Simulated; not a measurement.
## Nudged elastic band run: CH$_{5}$GaOS

input.yaml

```yaml
crystal:
  periodic: [false, false, false]
  atoms:
    - { symbol: Ga, position_ang: [-0.64506, -0.406258, 1.396011] }
    - { symbol: O, position_ang: [-0.208969, -1.04556, -0.209562] }
    - { symbol: C, position_ang: [0.382711, -0.35019, -1.262319] }
    - { symbol: S, position_ang: [-0.20547, 1.713634, 1.819271] }
    - { symbol: H, position_ang: [0.311474, 1.952466, 0.593752] }
    - { symbol: H, position_ang: [-1.305264, -1.377898, 2.404563] }
    - { symbol: H, position_ang: [1.312657, 0.176284, -0.969394] }
    - { symbol: H, position_ang: [-0.295642, 0.400542, -1.712535] }
    - { symbol: H, position_ang: [0.653465, -1.06302, -2.059687] }
basis:
  gaussian: { orbitals: def2-SVP }
hamiltonian:
  xc: pbe0
neb:
  order_check: false
  images: 7
  f_tol: 0.05
  max_iterations: 58
  final_atoms:
    - { symbol: Ga, position_ang: [-0.83943658, -0.12135499, 1.75141207] }
    - { symbol: O, position_ang: [0.52803312, 0.09308968, 0.11702087] }
    - { symbol: C, position_ang: [0.42663626, -0.23194477, -1.25929634] }
    - { symbol: S, position_ang: [-0.74007581, 1.83180799, 2.35775202] }
    - { symbol: H, position_ang: [0.62415937, 1.05420887, 0.27170424] }
    - { symbol: H, position_ang: [-1.20698814, -1.61752634, 1.61547608] }
    - { symbol: H, position_ang: [1.3695387, -0.00504571, -1.77966489] }
    - { symbol: H, position_ang: [-0.40169065, 0.30803982, -1.74587559] }
    - { symbol: H, position_ang: [0.23972574, -1.31127457, -1.32842845] }
  initial_path:
    images:
      - { positions_ang: [[-0.64506, -0.406258, 1.396011], [-0.208969, -1.04556, -0.209562], [0.382711, -0.35019, -1.262319], [-0.20547, 1.713634, 1.819271], [0.311474, 1.952466, 0.593752], [-1.305264, -1.377898, 2.404563], [1.312657, 0.176284, -0.969394], [-0.295642, 0.400542, -1.712535], [0.653465, -1.06302, -2.059687]] }
      - { positions_ang: [[-0.68416204, -0.36539981, 1.52853712], [-0.14219884, -0.78235244, -0.17698915], [0.40682912, -0.31578699, -1.29787384], [-0.23139523, 1.74169396, 1.88425487], [0.26628703, 1.75278375, 0.56392154], [-1.3091565, -1.45721291, 2.36600763], [1.36556003, 0.15386628, -1.10724638], [-0.2580711, 0.38915272, -1.80951222], [0.58620952, -1.11674455, -1.95099958]] }
      - { positions_ang: [[-0.72326408, -0.32454162, 1.66106325], [-0.07542867, -0.51914488, -0.14441629], [0.43094725, -0.28138398, -1.33342867], [-0.25732047, 1.76975391, 1.94923874], [0.22110005, 1.55310151, 0.53409108], [-1.31304899, -1.53652783, 2.32745226], [1.41846306, 0.13144855, -1.24509877], [-0.2205002, 0.37776345, -1.90648943], [0.51895404, -1.17046911, -1.84231216]] }
      - { positions_ang: [[-0.76236611, -0.28368343, 1.79358937], [-0.00865851, -0.25593732, -0.11184344], [0.45506537, -0.24698097, -1.36898351], [-0.2832457, 1.79781387, 2.01422261], [0.17591308, 1.35341926, 0.50426062], [-1.31694149, -1.61584274, 2.28889689], [1.4713661, 0.10903083, -1.38295115], [-0.1829293, 0.36637417, -2.00346665], [0.45169856, -1.22419366, -1.73362474]] }
      - { positions_ang: [[-0.80146815, -0.24282524, 1.92611549], [0.05811165, 0.00727024, -0.07927059], [0.4791835, -0.21257797, -1.40453835], [-0.30917093, 1.82587382, 2.07920648], [0.1307261, 1.15373702, 0.47443015], [-1.32083398, -1.69515766, 2.25034151], [1.52426913, 0.0866131, -1.52080353], [-0.1453584, 0.3549849, -2.10044386], [0.38444308, -1.27791821, -1.62493732]] }
      - { positions_ang: [[-0.81096026, -0.21245768, 1.88243964], [0.17559202, 0.0287251, -0.03019772], [0.46604669, -0.21741967, -1.36822784], [-0.41689715, 1.82735737, 2.14884287], [0.25408442, 1.12885498, 0.42374868], [-1.29237252, -1.67574983, 2.09162515], [1.48558652, 0.0636984, -1.58551887], [-0.20944146, 0.34324863, -2.01180179], [0.34826375, -1.2862573, -1.5508101]] }
      - { positions_ang: [[-0.82045237, -0.18209012, 1.83876378], [0.29307238, 0.05017996, 0.01887514], [0.45290988, -0.22226137, -1.33191734], [-0.52462337, 1.82884091, 2.21847925], [0.37744274, 1.10397294, 0.3730672], [-1.26391106, -1.656342, 1.9329088], [1.44690391, 0.0407837, -1.65023421], [-0.27352452, 0.33151236, -1.92315973], [0.31208441, -1.29459639, -1.47668289]] }
      - { positions_ang: [[-0.82994447, -0.15172255, 1.79508792], [0.41055275, 0.07163482, 0.06794801], [0.43977307, -0.22710307, -1.29560684], [-0.63234959, 1.83032445, 2.28811563], [0.50080105, 1.07909091, 0.32238572], [-1.2354496, -1.63693417, 1.77419244], [1.40822131, 0.01786899, -1.71494955], [-0.33760759, 0.31977609, -1.83451766], [0.27590508, -1.30293548, -1.40255567]] }
      - { positions_ang: [[-0.83943658, -0.12135499, 1.75141207], [0.52803312, 0.09308968, 0.11702087], [0.42663626, -0.23194477, -1.25929634], [-0.74007581, 1.83180799, 2.35775202], [0.62415937, 1.05420887, 0.27170424], [-1.20698814, -1.61752634, 1.61547608], [1.3695387, -0.00504571, -1.77966489], [-0.40169065, 0.30803982, -1.74587559], [0.23972574, -1.31127457, -1.32842845]] }
```

Command:

```bash
$ dft run input.yaml --threads 2 --pin off --max-ram 3072MiB --backend cpu --events-out ev --progress --plain --runs-dir out
```

Output, in part (warnings, iteration lines, the closing report on the highest movable image, with atoms numbered from 0):

```
NEB end point (image 0): max|allowed force component| = 2.430e-2 eV/Å (the criterion of neb.relax_end_points is 1.000e-2)
NEB end point (image 8): max|allowed force component| = 1.590e-2 eV/Å (the criterion of neb.relax_end_points is 1.000e-2)
NEB iter   1: max|band force component| = 5.849e0 eV/Å  barrier→ = 1.8275 eV  barrier← = 1.2373 eV  Δτ_max = 0.2000 Å  (243 SCF iters)
NEB iter   2: max|band force component| = 2.163e0 eV/Å  barrier→ = 1.2007 eV  barrier← = 0.6105 eV  Δτ_max = 0.1995 Å  (212 SCF iters)
NEB iter   3: max|band force component| = 5.310e0 eV/Å  barrier→ = 1.2189 eV  barrier← = 0.6287 eV  Δτ_max = 0.0998 Å  (218 SCF iters)
NEB iter   4: max|band force component| = 1.016e0 eV/Å  barrier→ = 0.9852 eV  barrier← = 0.3950 eV  Δτ_max = 0.2000 Å  (209 SCF iters)
NEB iter   5: max|band force component| = 8.265e-1 eV/Å  barrier→ = 1.0036 eV  barrier← = 0.4135 eV  Δτ_max = 0.1992 Å  (205 SCF iters)
NEB iter   6: max|band force component| = 5.096e-1 eV/Å  barrier→ = 1.0129 eV  barrier← = 0.4227 eV  Δτ_max = 0.2000 Å  (205 SCF iters)
NEB iter   7: max|band force component| = 6.070e-1 eV/Å  barrier→ = 0.9672 eV  barrier← = 0.3770 eV  CI = image 5  Δτ_max = 0.2000 Å  (207 SCF iters)
NEB iter   8: max|band force component| = 3.814e-1 eV/Å  barrier→ = 1.0066 eV  barrier← = 0.4164 eV  CI = image 5  Δτ_max = 0.1990 Å  (204 SCF iters)
NEB iter   9: max|band force component| = 3.832e-1 eV/Å  barrier→ = 1.0056 eV  barrier← = 0.4154 eV  CI = image 5  Δτ_max = 0.1983 Å  (206 SCF iters)
NEB iter  10: max|band force component| = 2.874e-1 eV/Å  barrier→ = 1.0049 eV  barrier← = 0.4147 eV  CI = image 5  Δτ_max = 0.2000 Å  (205 SCF iters)
NEB iter  11: max|band force component| = 1.847e-1 eV/Å  barrier→ = 1.0043 eV  barrier← = 0.4141 eV  CI = image 5  Δτ_max = 0.1933 Å  (202 SCF iters)
NEB iter  12: max|band force component| = 3.345e-1 eV/Å  barrier→ = 1.0034 eV  barrier← = 0.4132 eV  CI = image 5  Δτ_max = 0.0998 Å  (208 SCF iters)
NEB iter  13: max|band force component| = 3.360e-1 eV/Å  barrier→ = 1.0019 eV  barrier← = 0.4117 eV  CI = image 5  Δτ_max = 0.1000 Å  (204 SCF iters)
NEB iter  14: max|band force component| = 2.644e-1 eV/Å  barrier→ = 0.9999 eV  barrier← = 0.4097 eV  CI = image 5  Δτ_max = 0.1000 Å  (205 SCF iters)
NEB iter  15: max|band force component| = 2.405e-1 eV/Å  barrier→ = 0.9977 eV  barrier← = 0.4076 eV  CI = image 5  Δτ_max = 0.1003 Å  (204 SCF iters)
NEB iter  16: max|band force component| = 2.184e-1 eV/Å  barrier→ = 0.9958 eV  barrier← = 0.4056 eV  CI = image 5  Δτ_max = 0.1004 Å  (204 SCF iters)
NEB iter  17: max|band force component| = 2.156e-1 eV/Å  barrier→ = 0.9941 eV  barrier← = 0.4039 eV  CI = image 5  Δτ_max = 0.0999 Å  (205 SCF iters)
NEB iter  18: max|band force component| = 1.820e-1 eV/Å  barrier→ = 0.9927 eV  barrier← = 0.4025 eV  CI = image 5  Δτ_max = 0.1003 Å  (207 SCF iters)
NEB iter  19: max|band force component| = 1.331e-1 eV/Å  barrier→ = 0.9919 eV  barrier← = 0.4017 eV  CI = image 5  Δτ_max = 0.1943 Å  (200 SCF iters)
NEB iter  20: max|band force component| = 1.554e-1 eV/Å  barrier→ = 0.9913 eV  barrier← = 0.4011 eV  CI = image 5  Δτ_max = 0.0970 Å  (203 SCF iters)
NEB iter  21: max|band force component| = 1.137e-1 eV/Å  barrier→ = 0.9910 eV  barrier← = 0.4008 eV  CI = image 5  Δτ_max = 0.0970 Å  (204 SCF iters)
NEB iter  22: max|band force component| = 1.483e-1 eV/Å  barrier→ = 0.9909 eV  barrier← = 0.4007 eV  CI = image 5  Δτ_max = 0.0486 Å  (206 SCF iters)
NEB iter  23: max|band force component| = 7.519e-2 eV/Å  barrier→ = 0.9909 eV  barrier← = 0.4007 eV  CI = image 5  Δτ_max = 0.0968 Å  (197 SCF iters)
NEB iter  24: max|band force component| = 5.312e-2 eV/Å  barrier→ = 0.9908 eV  barrier← = 0.4006 eV  CI = image 5  Δτ_max = 0.0897 Å  (186 SCF iters)
NEB iter  25: max|band force component| = 6.557e-2 eV/Å  barrier→ = 0.9908 eV  barrier← = 0.4006 eV  CI = image 5  Δτ_max = 0.0449 Å  (191 SCF iters)
NEB iter  26: max|band force component| = 7.010e-2 eV/Å  barrier→ = 0.9908 eV  barrier← = 0.4006 eV  CI = image 5  Δτ_max = 0.0225 Å  (185 SCF iters)
NEB iter  27: max|band force component| = 5.768e-2 eV/Å  barrier→ = 0.9908 eV  barrier← = 0.4006 eV  CI = image 5  Δτ_max = 0.0225 Å  (178 SCF iters)
NEB iter  28: max|band force component| = 3.503e-2 eV/Å  barrier→ = 0.9908 eV  barrier← = 0.4006 eV  CI = image 5  Δτ_max = 0.0000 Å  (376 SCF iters)
Total energy: -66352.54237846 eV, -2438.4109570397 hartree
Atom 0 at    -0.594013    -0.269127     1.668556 Å, force     0.000082    -0.000147     0.000069 eV/Å
Atom 1 at    -0.338975     0.263296    -0.175133 Å, force    -0.000809     0.000811    -0.000100 eV/Å
Atom 2 at     0.382743    -0.228112    -1.276311 Å, force     0.000218    -0.000209     0.000036 eV/Å
Atom 3 at    -0.139141     1.753923     2.091366 Å, force     0.000342    -0.000135     0.000399 eV/Å
Atom 4 at    -0.081761     1.316503     0.489177 Å, force     0.000036    -0.000242    -0.000412 eV/Å
Atom 5 at    -0.953902    -1.742578     1.962052 Å, force    -0.000093     0.000038    -0.000124 eV/Å
Atom 6 at     1.473777    -0.176113    -1.109868 Å, force    -0.000011     0.000294     0.000117 eV/Å
Atom 7 at     0.139218     0.360217    -2.175440 Å, force    -0.000072    -0.000250    -0.000169 eV/Å
Atom 8 at     0.111957    -1.278009    -1.474298 Å, force     0.000307    -0.000160     0.000183 eV/Å
Dipole moment:     0.059473    -0.651285    -0.421634 e Å
```

It converged. The profile has 3 maxima (images 2, 5, 7) with wells between them (images 4, 6): this band takes more than one step, which may be the mechanism or a detour left from its start path. A structure lower than the first end lies on the path between it and the top, so the climb from that side starts below the end, which may itself be a saddle point or a shallow side well. A vibrational analysis at the climbing image gives one clearly imaginary mode, 1219i cm⁻¹: a first-order saddle point. The orbitals stay closed-shell, which can raise the energy where a bond breaks towards radicals; this wasn't checked here.

Final band (atoms are numbered from 1 in the order of the input):

| image | path coordinate (Å) | energy (eV) | S4–H5 (Å) | O2–H5 (Å) |
| --- | --- | --- | --- | --- |
| 0 | 0.00 | 0.00 | 1.35 | 3.15 |
| 1 | 2.22 | 0.00 | 1.35 | 3.16 |
| 2 | 4.44 | 0.15 | 1.35 | 2.78 |
| 3 | 6.65 | 0.01 | 1.35 | 2.95 |
| 4 | 8.87 | -0.01 | 1.35 | 2.92 |
| 5 | 11.09 | 0.99 | 1.66 | 1.27 |
| 6 | 12.01 | 0.59 | 2.74 | 0.98 |
| 7 | 12.94 | 0.61 | 2.75 | 0.97 |
| 8 | 13.86 | 0.59 | 2.61 | 0.98 |

Run time: 7.3 min on 2 threads of Intel(R) Xeon(R) Platinum 8488C (Sapphire Rapids), on a shared host, peak memory 0.3 GiB.
